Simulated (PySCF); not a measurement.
Cu(CNMe)Cl, C2H3ClCuN (singlet state).
Bonds: Cu1–C2, Cu1–Cl8, C2–N3, N3–C4. Hydrogens: H5, H6, H7 on C4.

Computed by this run: PBE0-D3(BJ)/def2-SVP geometry optimisation, gas phase in PySCF 2.14.0; density fitting, grid level 1; the optimiser is geomeTRIC in internal coordinates, started from a GFN2-xTB structure with every atom displaced at random (about 0.03 Å).

Step 0: E = -60749.2735 eV
```
atom  x, y, z in Å  |  force x, y, z in eV/Å
Cu1     0.0513   -0.0641   -2.6275   -0.117   0.157  -0.474
C2     -0.0231   -0.0070   -0.8617    0.012  -0.193  -2.079
N3     -0.0560   -0.0114    0.2816    0.934   0.044   3.020
C4      0.1049   -0.0015    1.6837   -5.780  -0.276  -1.586
H5      0.2798    0.9602    2.0282    0.867   2.233   0.813
H6      0.7097   -0.7344    2.0473    2.459  -2.296   0.925
H7     -0.9641   -0.2657    2.0578    1.580   0.373  -0.101
Cl8     0.0357    0.0382   -4.6931    0.046  -0.043  -0.519
```

Step 1: E = -60749.7042 eV
```
atom  x, y, z in Å  |  force x, y, z in eV/Å
Cu1     0.0507   -0.0511   -2.6718   -0.074   0.122  -0.121
C2     -0.0232   -0.0189   -0.8701   -0.043  -0.134   0.307
N3     -0.0716   -0.0216    0.2953    0.044   0.024   0.121
C4      0.0170   -0.0099    1.7027   -0.343  -0.018  -0.143
H5      0.2996    0.9981    2.0327    0.172  -0.024   0.104
H6      0.7528   -0.7610    2.0141    0.143   0.070   0.138
H7     -0.9520   -0.2587    2.1705    0.070  -0.003  -0.213
Cl8     0.0649    0.0375   -4.7572    0.032  -0.037  -0.192
```

Question: Estimate the geometry and energy of step 2. (The exact step hangs on the optimiser's Hessian estimate; all steps are aligned on step 1, rigid shifts and turns removed.)

Answer: E = -60749.7206 eV, largest force 0.255 eV/Å
```
atom  x, y, z in Å  |  force x, y, z in eV/Å
Cu1     0.0411   -0.0413   -2.6817   -0.052   0.087  -0.048
C2     -0.0112   -0.0234   -0.8665   -0.054  -0.093   0.231
N3     -0.0520   -0.0241    0.2999    0.171   0.049  -0.081
C4      0.0149   -0.0098    1.7056   -0.005   0.010  -0.055
H5      0.3060    0.9925    2.0557    0.021  -0.055  -0.012
H6      0.7534   -0.7508    2.0489   -0.017   0.059   0.000
H7     -0.9650   -0.2610    2.1298   -0.084  -0.028   0.035
Cl8     0.0509    0.0322   -4.7755    0.021  -0.029  -0.070
```

The energy changes by -0.0163 eV. The first-order estimate −F·Δx gives -0.0262 eV and the mean of the old and new forces, exact on a quadratic surface, -0.0165 eV. The step makes an angle of 58° with the force vector and moves no atom by more than 0.043 Å.

The cost below is that of the whole optimisation. On one thread, Arm Neoverse V2 (aarch64), no GPU, shared host, this took 34 s wall and 0.42 GiB of memory at its peak.
